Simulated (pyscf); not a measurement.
## Routes from •H₂C–CH(SiH₃)–Cl

Candidate steps break at most two bonds and form at most two. Each was searched with GFN2-xTB (tblite) first. PySCF, gas phase, ωB97X-D3(BJ)/def2-SVP geometries. Energies: ωB97M-D3(BJ)/def2-TZVP, eV, from the reactant's lowest minimum found, doublet surface; ΔG‡ with ideal gas, 1 atm, RRHO with modes under 100 cm⁻¹ raised to 100, one conformer, R ln 2 for chiral ones without a mode under 150 cm⁻¹.

| products | type | ΔE‡ | ΔE | ΔG‡ 298 K | ΔG‡ 900 K | ν‡ (cm⁻¹) |
|---|---|---|---|---|---|---|
| H₃Si–CH•–CH₂–Cl | group migration | 0.33 | -0.14 | 0.36 | 0.44 | 92i |
| H₃C–CH(SiH₂•)–Cl | hydrogen shift | 1.42 | -0.42 | 1.38 | 1.47 | 1818i |

Plain bond fissions and candidates not yet searched are not listed, and one of them may be faster. Each barrier is that of the saddle found; lower ones may exist.
